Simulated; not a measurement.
Program: an electronic-structure code.

Input file:

```yaml
accuracy: low
crystal:
  lattice:
    - [6.46, 0.0, 0.0]
    - [-4.845, 8.391786, 0.0]
    - [0.0, 0.0, 5.14539]
  atoms:
    - { symbol: Zr, position: [0.02660935, 0.00695253, -0.02282965] }
    - { symbol: Zr, position: [0.178301, 0.21803963, 0.51727743] }
    - { symbol: Zr, position: [0.03472399, 0.35122942, -0.01467092] }
    - { symbol: Zr, position: [0.18920351, 0.56317717, 0.51770244] }
    - { symbol: Zr, position: [-0.00018641, 0.65806262, 0.02215032] }
    - { symbol: Zr, position: [0.18793059, 0.8775128, 0.47618159] }
    - { symbol: Zr, position: [0.53770272, 0.00997631, -0.03179427] }
    - { symbol: Zr, position: [0.67485676, 0.2249945, 0.52158468] }
    - { symbol: Zr, position: [0.49113185, 0.34329383, 0.04212678] }
    - { symbol: Zr, position: [0.66323882, 0.55077838, 0.57431792] }
    - { symbol: Zr, position: [0.48682853, 0.67627656, 0.02511948] }
    - { symbol: Zr, position: [0.71344159, 0.90020623, 0.48516555] }
    - { symbol: O, position: [0.86840383, 0.13136611, 0.23348317] }
basis:
  ecutwfc: 420.0
kpoints:
  mp_grid: { grid: [3, 2, 3] }
hamiltonian:
  xc: pbe
  dispersion: d3bj
scf:
  occupations: { method: fermi_dirac, width: 0.15 }
  lower_state_search: "off"
  max_iter: 98
md:
  timestep: 1
  n_steps: 25
  ensemble: langevin
  temperature: 840.0
  initial_velocities: maxwell_boltzmann
  seed: 699002
  friction: 0.05
```

Launched with:

```bash
$ dft run input.yaml --threads 2 --pin off --max-ram 5120MiB --backend cpu --events-out ev --progress --plain --runs-dir out
```

Problem. Does this input run?

Solution. The program refused the input.

```
Error: YAML parse error: error: line 35 column 13: unknown variant `langevin`, expected one of nve, nve_milne, nvt_langevin, nvt_nose_hoover, npt_langevin
  --> <input>:35:13
   |
33 |   timestep: 1
34 |   n_steps: 25
35 |   ensemble: langevin
   |             ^ unknown variant `langevin`, expected one of nve, nve_milne, nvt_langevin, nvt_nose_hoover, npt_langevin
36 |   temperature: 840.0
37 |   initial_velocities: maxwell_boltzmann
```

Run time: the PBE-D3(BJ) dynamics run behind this (13 atoms in its input) lasted 0.03 s of wall time on 2 threads of Intel Xeon Platinum 8259CL (Skylake/Cascade Lake). The host was shared with other jobs. The program was a development build.
